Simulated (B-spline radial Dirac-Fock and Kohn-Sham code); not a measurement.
## Photoelectron lines of Fm⁵⁺ at 5630 eV

System: fermium as Fm⁵⁺, configuration [Rn] 5f9.

Method: independent-particle photoionisation in a Dirac-Hartree-Slater potential with a Latter tail, all multipoles, thresholds from Dirac-Fock ΔSCF. Computed with a radial B-spline solver. The asymmetry parameter β is from the dipole term alone. Kinetic energies are from the vacuum level. Open shells are spread statistically over j, without multiplet splitting.

The last column is dσ/dΩ = σ/(4π) · [1 + β P₂(cos θ)] at θ = 0° from the polarisation vector of linearly polarised light.

| subshell | electrons | binding (eV) | kinetic (eV) | σ (kb) | β | dσ/dΩ (kb/sr) |
| --- | --- | --- | --- | --- | --- | --- |
| 3p3/2 | 4 | 5494.2 | 135.8 | 54.2 | 0.41 | 6.07 |
| 3d3/2 | 4 | 4833.5 | 796.5 | 88.0 | 0.68 | 11.8 |
| 3d5/2 | 6 | 4573.2 | 1056.8 | 118 | 0.96 | 18.3 |
| 4s | 2 | 2037.4 | 3592.6 | 4.79 | 1.62 | 0.998 |
| 4p1/2 | 2 | 1838.0 | 3792.0 | 6.15 | 1.63 | 1.29 |
| 4p3/2 | 4 | 1462.9 | 4167.1 | 15.5 | 1.59 | 3.20 |
| 4d3/2 | 4 | 1150.1 | 4479.9 | 16.3 | 1.37 | 3.07 |
| 4d5/2 | 6 | 1083.4 | 4546.6 | 21.6 | 1.37 | 4.09 |
| 4f5/2 | 6 | 669.8 | 4960.2 | 7.47 | 1.05 | 1.22 |
| 4f7/2 | 8 | 651.9 | 4978.1 | 9.09 | 1.01 | 1.45 |
| 5s | 2 | 534.8 | 5095.2 | 1.47 | 1.66 | 0.311 |
| 5p1/2 | 2 | 450.7 | 5179.3 | 1.77 | 1.71 | 0.381 |
| 5p3/2 | 4 | 354.7 | 5275.3 | 4.08 | 1.67 | 0.866 |
| 5d3/2 | 4 | 229.0 | 5401.0 | 3.47 | 1.44 | 0.674 |
| 5d5/2 | 6 | 214.5 | 5415.5 | 4.56 | 1.40 | 0.870 |
| 5f5/2 | 3.86 | 77.21 | 5552.8 | 0.673 | 1.05 | 0.110 |
| 5f7/2 | 5.14 | 74.90 | 5555.1 | 0.807 | 1.01 | 0.129 |
| 6s | 2 | 132.7 | 5497.3 | 0.337 | 1.67 | 0.0715 |
| 6p1/2 | 2 | 103.4 | 5526.6 | 0.357 | 1.72 | 0.0775 |
| 6p3/2 | 4 | 84.59 | 5545.4 | 0.760 | 1.68 | 0.162 |

Branching ratios of the spin-orbit partners (statistical value in brackets): 3d 1.34 (1.50), 4p 2.53 (2.00), 4d 1.33 (1.50), 4f 1.22 (1.33), 5p 2.31 (2.00), 5d 1.31 (1.50), 5f 1.20 (1.33), 6p 2.13 (2.00).

Run: 13 s of CPU time on 1 thread of AMD EPYC 7571 (shared host), peak memory 0.45 GiB.
